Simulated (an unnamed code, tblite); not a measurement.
Removing and adding an electron: C₁₇H₂₆N, a doped nanocrystal cut from the lattice of diamond (N on an inner site). Charge 0, multiplicity 2. Geometry: r2SCAN-D4/def2-SVP. The unnamed code, gas phase; energy differences of separate SCF runs; the oxidised species is a singlet (the triplet lies 7.50 eV higher at PBE0-D4/def2-TZVP); the reduced species is a singlet (the triplet lies 0.33 eV higher at PBE0-D4/def2-TZVP).

Cartesian coordinates in Å:
```
C 0.209 1.882 -0.485
C -0.001 1.734 2.000
C -1.756 0.246 -0.811
C 2.158 1.219 0.931
C 0.415 -0.273 -1.886
N 0.223 -0.337 0.613
C -1.714 -1.970 0.339
C 0.453 -2.488 -0.734
C -1.509 -1.861 -2.151
C -0.444 2.514 0.755
C 1.734 1.994 -0.324
C 1.514 1.839 2.171
C -0.231 0.406 -0.663
C -0.397 0.274 1.847
C -2.170 -1.226 -0.924
C 1.718 -0.231 0.800
C 0.010 -1.746 -2.003
C -0.207 -1.864 0.482
H -0.117 2.416 -1.402
H -0.531 2.127 2.900
H -2.040 0.797 -1.727
H -2.305 0.721 0.026
H 3.270 1.219 1.018
H 0.074 0.292 -2.773
H 1.520 -0.194 -1.867
H -2.251 -1.603 1.233
H -1.962 -3.051 0.240
H 1.555 -2.511 -0.652
H 0.115 -3.547 -0.788
H -1.844 -1.351 -3.073
H -1.804 -2.928 -2.230
H -0.115 3.569 0.841
H -1.546 2.526 0.680
H 2.010 3.061 -0.211
H 2.273 1.614 -1.210
H 1.820 2.899 2.277
H 1.836 1.296 3.082
H -1.498 0.177 1.778
H -0.034 -0.353 2.690
H -3.276 -1.285 -1.009
H 2.219 -0.711 -0.062
H 1.933 -0.823 1.716
H 0.517 -2.191 -2.887
H 0.174 -2.279 1.452
```

The xTB rows come from tblite. Correlated methods freeze 18 core orbitals. Single mean-field runs in def2-TZVP are fitted with def2-universal-jkfit.

| level | −HOMO (eV) | vertical IE (eV) | −LUMO (eV) | vertical EA (eV) | HOMO–LUMO gap (eV) | IE − EA (eV) | remarks |
| --- | --- | --- | --- | --- | --- | --- | --- |
| GFN2-xTB | – | 4.66 | – | -0.51 | – | 5.17 | – |
| PBE-D4/def2-TZVP | 0.66 | 2.32 | 0.47 | -0.93 | 0.19 | 3.24 | HOMO above zero (-1 singlet), restricted singlet, untested (-1 singlet) |
| PBE0-D4/def2-TZVP | 0.73 | 1.92 | -0.34 | -1.32 | 1.07 | 3.24 | HOMO above zero (-1 singlet), restricted singlet, untested (-1 singlet) |

**Question.** Estimate the rows for GFN1-xTB, PBE-QIDH/def2-TZVP.

**Answer.** 
```csv
level,−HOMO (eV),vertical IE (eV),−LUMO (eV),vertical EA (eV),HOMO–LUMO gap (eV),IE − EA (eV)
GFN1-xTB,–,5.44,–,1.42,–,4.02
PBE-QIDH/def2-TZVP,–,1.58,–,–,–,–
```

Run but left out: PBE-QIDH/def2-TZVP (charge -1 singlet: restricted singlet, unstable towards broken spin symmetry).   A HOMO above zero means that the electron is unbound at that level or that self-interaction error raises the level; the energy of removing that electron tells which. HOMO and LUMO are the levels of the spin that leaves or enters (xTB has no such levels and no spin-polarisation term). Other spin states of the ions may lie lower, which would lower the ionisation energy or raise the affinity. Raw xTB energy differences between charge states are shifted by several eV; the methods need an empirical correction for them. Sets without diffuse functions give affinities that are too small. A negative affinity means that the extra electron isn't bound; its size then hangs on the basis.

Cost: 14 timed runs behind this (inputs of 44 atoms), on 1 to 2 threads of AMD EPYC 7R13, plus one NVIDIA H100 GPU for 8 of the runs. Of these: PBE-D4/def2-TZVP single point in the unnamed code (3 runs), 3.1 to 8 s each on one NVIDIA H100 GPU, with 2 threads; PBE0-D4/def2-TZVP single point in the unnamed code (3 runs), 3.3 to 13 s each on one NVIDIA H100 GPU, with 2 threads. The times give a sense of scale, and aren't a controlled comparison. The hosts and some GPUs were shared with other jobs. The unnamed code was a development build.
